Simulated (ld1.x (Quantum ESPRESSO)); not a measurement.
## Pseudopotential generation for fermium: RRKJ, PBEsol, scalar-relativistic.

```
Element                 : Fm
Generator               : ld1.x (Quantum ESPRESSO) 7.5
Type                    : norm-conserving RRKJ (Kleinman–Bylander form)
Functional              : PBEsol
Relativity              : scalar-relativistic
Frozen core             : [Xe] 4f14 5d10 5f11
Valence charge          : 11
Reference configuration : 6s2 6p6 6d0 7s0 7p0 (charge +3)
Partial waves           : 6s (bound): rc 1.65 bohr; 6p (bound): rc 2.30 bohr; 6d (bound, empty): rc 2.10 bohr
Local potential         : the d channel
Core correction         : Bessel-smoothed model core inside 0.85 bohr
rho0                    : 0.005
```

Poles of the logarithmic derivatives, all-electron (AE) and pseudo (PS). s: poles at -6.5, 2.3 (AE) and -6.5, 0.7 (PS) Ry. p: poles at -3.5 (AE) and -3.5, 4.0 (PS) Ry. d: poles at -0.2 (AE) and -0.2 (PS) Ry. Test radius 2.49 bohr.

* Cutoffs needed: 55 Ry and 70 Ry (the cutoffs (Ry, on a coarse ladder) from which the occupation-weighted sum of valence levels, in a spherical-Bessel basis at the reference potential, stays within 10 and 1 mRy of its value at 400 Ry)
* Ghost test: no extra level below or beside the all-electron valence levels (s, p, d, f tested) (spherical-Bessel basis up to 400 Ry, 20 bohr box)
* Largest excitation error: +1013 meV (all-electron minus pseudo) for 6s2 6p5 6d1 7s2 7p0, out of 7 test configurations

The run behind this needed 3 s of wall time on one thread (processor not recorded).
